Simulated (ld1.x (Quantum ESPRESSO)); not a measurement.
## At, TM: configuration errors across variants

```
Element                 : At (Z = 85)
Generator               : ld1.x (Quantum ESPRESSO) 7.5
Type                    : norm-conserving Troullier–Martins (Kleinman–Bylander form)
Functional              : LDA (PZ)
Relativity              : scalar-relativistic
Frozen core             : [Xe] 4f14
Valence charge          : 17
Reference configuration : 5d10 6s2 6p3 (charge +2)
Partial waves           : 6s (bound): rc 1.40 bohr; 5d (bound): rc 1.35 bohr; 6p (bound): rc 2.10 bohr
Local potential         : the p channel
Core correction         : a·sin(br)/r model core inside 0.75 bohr
```

All-electron excitation energies from the reference (eV): (1) 5d10 6s2 6p5 -29.654; (2) 5d10 6s2 6p4 -18.962; (3) 5d10 6s2 6p2 27.955; (4) 5d9 6s2 6p5 16.851; (5) 5d10 6s1 6p6 -16.672; (6) 5d10 6s2 6p5.3 -31.384; (7) 5d9 6s2 6p6 5.045; (8) 5d10 6s2 6p3 spin -1.360; (9) 5d10 6s2 6p5 spin -29.764.

Spin tests fill each open shell by Hund’s rule, majority spin first.

3 further variants failed, have other tests or too few solved ones, and are left out.

Errors AE − PS in meV (a dash: test not solved or not reliable):

| change | (1) | (2) | (3) | (4) | (5) | (6) | (7) | (8) | (9) | bound ghosts |
| --- | --- | --- | --- | --- | --- | --- | --- | --- | --- | --- |
| base | +26 | +13 | -11 | -378 | -10 | +29 | -425 | +19 | +27 | none |
| wave 6p (bound): rc 2.10 bohr becomes 6p (bound): rc 3.22 bohr | +52 | +18 | -15 | -127 | +15 | +65 | -180 | -45 | +50 | none |
| all radii but the core radius scaled by about 0.90 (s 1.26, p 1.90, d 1.22 bohr) | +28 | +14 | -9.9 | -303 | -54 | +32 | -354 | +13 | +30 | none |

Give the same row for: wave 5d (bound): rc 1.35 bohr becomes 5d (bound): rc 0.98 bohr.

+26, +13, -11, -373, -10, +29, -420, +19, +27; bound ghosts: none.

Timing: 4 timed runs behind this took 2.1 to 2.3 s of wall time each, on one thread (processor not recorded).
